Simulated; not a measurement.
Program: an electronic-structure code.

input.yaml

```yaml
crystal:
  periodic: [false, false, false]
  atoms:
    - { symbol: B, position_ang: [-0.3651, 0.845776, -0.858067] }
    - { symbol: C, position_ang: [0.011069, -0.152205, 0.249032] }
    - { symbol: C, position_ang: [1.062121, -0.997836, 0.034875] }
    - { symbol: S, position_ang: [-0.883914, -0.243869, 1.793085] }
    - { symbol: H, position_ang: [0.260734, 0.867531, -1.84967] }
    - { symbol: H, position_ang: [-1.266643, 1.587221, -0.731696] }
    - { symbol: H, position_ang: [1.399506, -1.742276, 0.771305] }
    - { symbol: H, position_ang: [1.622401, -0.96769, -0.908028] }
    - { symbol: H, position_ang: [-1.751774, 0.757148, 1.481964] }
basis:
  gaussian: { orbitals: STO-3G }
hamiltonian:
  xc: b3lyp
  dispersion: d4
neb:
  order_check: false
  images: 5
  f_tol: 0.05
  max_iterations: 8
  final_atoms:
    - { symbol: B, position_ang: [-0.36384282, 0.84676577, -0.85718005] }
    - { symbol: C, position_ang: [0.01078777, -0.15274523, 0.24868541] }
    - { symbol: C, position_ang: [1.06193326, -0.99824299, 0.0343153] }
    - { symbol: S, position_ang: [-0.88398719, -0.24316136, 1.79347644] }
    - { symbol: H, position_ang: [0.25738644, 0.86367382, -1.85176841] }
    - { symbol: H, position_ang: [-1.26020403, 1.59379699, -0.72722783] }
    - { symbol: H, position_ang: [1.62691243, -0.9629746, -0.90544863] }
    - { symbol: H, position_ang: [1.39683064, -1.74556343, 0.76901833] }
    - { symbol: H, position_ang: [-1.75741649, 0.75225104, 1.47892945] }
  initial_path:
    images:
      - { positions_ang: [[-0.3651, 0.845776, -0.858067], [0.011069, -0.152205, 0.249032], [1.062121, -0.997836, 0.034875], [-0.883914, -0.243869, 1.793085], [0.260734, 0.867531, -1.84967], [-1.266643, 1.587221, -0.731696], [1.399506, -1.742276, 0.771305], [1.622401, -0.96769, -0.908028], [-1.751774, 0.757148, 1.481964]] }
      - { positions_ang: [[-0.39600759, 0.79518451, -0.93860273], [-0.04315261, -0.16139057, 0.20233233], [1.02775521, -0.95604646, 0.06487879], [-0.99644889, -0.25353096, 1.6868172], [0.25033829, 0.85169568, -1.91651849], [-1.35116098, 1.51209765, -0.8615356], [1.27119078, -1.80103101, 0.43321341], [1.72063996, -0.81058504, -0.40516016], [-1.39475418, 0.7774062, 1.71737525]] }
      - { positions_ang: [[-0.42691518, 0.74459302, -1.01913846], [-0.09737422, -0.17057613, 0.15563266], [0.99338942, -0.91425692, 0.09488259], [-1.10898377, -0.26319293, 1.58054939], [0.23994258, 0.83586036, -1.98336698], [-1.43567895, 1.43697429, -0.99137521], [1.14287555, -1.85978601, 0.09512183], [1.81887893, -0.65348009, 0.09770768], [-1.03773436, 0.7976644, 1.95278651]] }
      - { positions_ang: [[-0.45782277, 0.69400153, -1.09967418], [-0.15159583, -0.1797617, 0.10893298], [0.95902363, -0.87246737, 0.12488638], [-1.22151866, -0.27285489, 1.47428159], [0.22954688, 0.82002504, -2.05021547], [-1.52019693, 1.36185094, -1.12121481], [1.01456033, -1.91854102, -0.24296976], [1.91711789, -0.49637513, 0.60057551], [-0.68071454, 0.8179226, 2.18819776]] }
      - { positions_ang: [[-0.42649612, 0.74492294, -1.01884281], [-0.09746796, -0.17075621, 0.15551713], [0.99332684, -0.91439258, 0.09469602], [-1.10900817, -0.26295705, 1.58067987], [0.23882673, 0.83457463, -1.98406645], [-1.43353263, 1.43916629, -0.98988582], [1.21867769, -1.60001888, -0.46379605], [1.74368881, -0.91277123, 0.65672312], [-1.03961519, 0.79603208, 1.95177499]] }
      - { positions_ang: [[-0.39516947, 0.79584436, -0.93801143], [-0.0433401, -0.16175072, 0.20210127], [1.02763005, -0.95631778, 0.06450566], [-0.99649768, -0.25305921, 1.68707815], [0.24810659, 0.84912422, -1.91791743], [-1.34686833, 1.51648164, -0.85855682], [1.42279506, -1.28149674, -0.68462234], [1.57025972, -1.32916733, 0.71287072], [-1.39851584, 0.77414156, 1.71535222]] }
      - { positions_ang: [[-0.36384282, 0.84676577, -0.85718005], [0.01078777, -0.15274523, 0.24868541], [1.06193326, -0.99824299, 0.0343153], [-0.88398719, -0.24316136, 1.79347644], [0.25738644, 0.86367382, -1.85176841], [-1.26020403, 1.59379699, -0.72722783], [1.62691243, -0.9629746, -0.90544863], [1.39683064, -1.74556343, 0.76901833], [-1.75741649, 0.75225104, 1.47892945]] }
  n_images: 5
```

Launched with:

```bash
$ dft run input.yaml --threads 1 --pin off --max-ram 2048MiB --backend cpu --events-out ev --progress --plain --runs-dir out
```

What does the program answer?

The input was rejected before any iteration.

```
Error: YAML parse error: error: line 42 column 3: unknown field `n_images`, expected one of images, spring, climbing, order_check, relax_end_points, f_tol, exx_force_gate, max_iterations, max_displacement, density_extrapolation, optimiser, initial_path, freeze_fraction, magnetization_jump, magnetization_bend, levels_near_fermi, parallel_images, constraints, final_atoms
  --> <input>:42:3
   |
40 |       - { positions_ang: [[-0.39516947, 0.79584436, -0.93801143], […
41 |       - { positions_ang: [[-0.36384282, 0.84676577, -0.85718005], […
42 |   n_images: 5
   |   ^ unknown field `n_images`, expected one of images, spring, climbing, order_check, relax_end_points, f_tol, exx_force_gate, max_iterations, max_displacement, density_extrapolation, optimiser, initial_path, freeze_fraction, magnetization_jump, magnetization_bend, levels_near_fermi, parallel_images, constraints, final_atoms
```

Cost: the B3LYP-D4/STO-3G path search behind this (9 atoms in its input) lasted 0.08 s of wall time on one thread of AMD EPYC (Zen 3). The host was shared with other jobs. The program was a development build.
